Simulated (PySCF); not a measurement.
## NMR parameters of Os(C5H4Me)(CO)2(GeMe3)

Os(C5H4Me)(CO)2(GeMe3), C11H16GeO2Os, point group C1.

Geometry:
```tsv
atom	x (Å)	y (Å)	z (Å)
Os1	0.184	0.880	0.091
C2	1.521	1.215	1.940
C3	2.889	1.813	1.927
C4	0.293	1.905	2.144
C5	-0.773	0.944	2.169
C6	-0.200	-0.344	1.988
C7	1.208	-0.185	1.831
H8	3.559	1.263	1.252
H9	3.329	1.780	2.937
H10	2.861	2.861	1.602
H11	0.186	2.981	2.274
H12	-1.829	1.159	2.326
H13	-0.742	-1.289	1.973
H14	1.931	-0.988	1.693
C15	1.467	0.881	-1.265
O16	2.297	0.870	-2.066
C17	-0.919	1.989	-0.935
O18	-1.613	2.681	-1.543
Ge19	-0.889	-0.992	-1.191
C20	-2.738	-1.279	-0.580
C21	-0.971	-0.676	-3.128
C22	0.118	-2.661	-0.917
H23	-3.201	-2.106	-1.141
H24	-3.337	-0.371	-0.746
H25	-2.779	-1.525	0.492
H26	-1.565	0.223	-3.350
H27	0.037	-0.535	-3.545
H28	-1.439	-1.535	-3.635
H29	1.147	-2.547	-1.289
H30	0.166	-2.935	0.148
H31	-0.359	-3.489	-1.464
```

GIAO calculations in PySCF on the PBE0-D3(BJ)/def2-SVP structure: isolated species, scalar relativity only through the core potential, equivalent atoms averaged; basis pcSseg-1 (pcSseg-2 on Ge, def2-TZVP on Os).

Question: Give the isotropic shieldings (ppm) with B3LYP, PBE, PBE0.

Answer: 
| atoms | environment | B3LYP | PBE | PBE0 |
| --- | --- | --- | --- | --- |
| Ge19 | germanium bonded to 3 C, Os | 1206 | 1185 | 1264 |
| O16/O18 | oxygen bonded to C | -43.9 | -33.1 | -41.5 |
| C15/C17 | carbon bonded to O, Os | -41.9 | -28.0 | -35.7 |
| C2 | carbon bonded to 3 C, Os | 68.2 | 70.8 | 75.1 |
| C5/C6 | carbon bonded to 2 C, Os, H | 89.0 | 90.8 | 95.1 |
| C4/C7 | carbon bonded to 2 C, Os, H | 93.6 | 94.8 | 99.4 |
| C3 | carbon bonded to C, 3 H | 162.7 | 163.2 | 168.3 |
| C20/C21/C22 | carbon bonded to Ge, 3 H | 172.7 | 172.7 | 178.6 |
| H11/H14 | hydrogen on a carbon bonded to 2 C, Os | 26.67 | 26.43 | 26.50 |
| H12/H13 | hydrogen on a carbon bonded to 2 C, Os | 26.78 | 26.53 | 26.59 |
| H8/H9/H10 | hydrogen on a carbon bonded to C | 29.34 | 29.15 | 29.23 |
| H23/H24/H25/H26/H27/H28/H29/H30/H31 | hydrogen on a carbon bonded to Ge | 31.03 | 30.78 | 30.93 |
| HOMO–LUMO gap (eV) | – | 5.35 | 3.85 | 5.79 |

Question: And the chemical shifts, against references computed in the same way?

Answer: 
```json
{"atoms": "O16/O18", "nucleus, reference": "17O, H2O", "B3LYP": "377.9", "PBE": "367.7", "PBE0": "376.1"}
{"atoms": "C15/C17", "nucleus, reference": "13C, TMS", "B3LYP": "221.1", "PBE": "208.0", "PBE0": "220.1"}
{"atoms": "C2", "nucleus, reference": "13C, TMS", "B3LYP": "111.1", "PBE": "109.2", "PBE0": "109.3"}
{"atoms": "C5/C6", "nucleus, reference": "13C, TMS", "B3LYP": "90.2", "PBE": "89.2", "PBE0": "89.3"}
{"atoms": "C4/C7", "nucleus, reference": "13C, TMS", "B3LYP": "85.7", "PBE": "85.3", "PBE0": "85.0"}
{"atoms": "C3", "nucleus, reference": "13C, TMS", "B3LYP": "16.5", "PBE": "16.8", "PBE0": "16.2"}
{"atoms": "C20/C21/C22", "nucleus, reference": "13C, TMS", "B3LYP": "6.5", "PBE": "7.3", "PBE0": "5.8"}
{"atoms": "H11/H14", "nucleus, reference": "1H, TMS", "B3LYP": "4.71", "PBE": "4.77", "PBE0": "4.77"}
{"atoms": "H12/H13", "nucleus, reference": "1H, TMS", "B3LYP": "4.61", "PBE": "4.67", "PBE0": "4.68"}
{"atoms": "H8/H9/H10", "nucleus, reference": "1H, TMS", "B3LYP": "2.04", "PBE": "2.05", "PBE0": "2.04"}
{"atoms": "H23/H24/H25/H26/H27/H28/H29/H30/H31", "nucleus, reference": "1H, TMS", "B3LYP": "0.36", "PBE": "0.41", "PBE0": "0.34"}
```

Question: Which part of the shielding of Ge19 depends on the functional?

Answer: Diamagnetic: B3LYP 2764, PBE 2764, PBE0 2764 ppm; paramagnetic: B3LYP -1558, PBE -1579, PBE0 -1500 ppm. The diamagnetic part, set mainly by inner electrons, hardly moves; the paramagnetic part goes with low-lying magnetically allowed excitations and carries the spread.

Os is described by an effective core potential, so it has no shielding of its own here; spin–orbit effects on the atoms bonded to it, which can be large, are absent, and the values of these neighbours are rough. Relativistic effects, spin–orbit coupling among them, are left out; they matter for Ge and for the light atoms bonded to it. The averaged C atoms aren't alike in the static structure (σ from 79 to 99 ppm); the average presumes fast exchange among these sites. Unscaled 17O shifts of doubly bonded oxygen tend to come out too high, by tens of ppm or more. Experimental scales use liquid or dissolved standards, which lie at an offset from isolated H2O (liquid H2O: subtract about 36 ppm).

Cost: 3 timed runs behind this (inputs of 31 atoms) took 6.5 to 9.4 min of wall time each, on 2 threads of Intel Xeon at 2.5 GHz. The hosts were shared, so the times are rough.
